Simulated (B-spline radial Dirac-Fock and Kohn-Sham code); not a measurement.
The computed values come from a radial finite-basis atomic code: multi-electron Dirac-Fock with separately optimised hole states, Breit and Lamb-shift corrections added in first order. Free atoms and ions in their tabulated ground configurations, energies from the vacuum level.

**Question.** Order these levels by binding energy, lowest first.
A. Bh⁶⁺ 4d3/2
B. Rn⁷⁺ 4p1/2
C. Te⁷⁺ 3s
D. Pm⁷⁺ 3d5/2
E. Bi⁶⁺ 4s
F. Mn⁶⁺ 2s

**Answer.** F (910.5 eV), E (1032.3 eV), B (1051.8 eV), C (1122.9 eV), D (1146.3 eV), A (1470.8 eV).
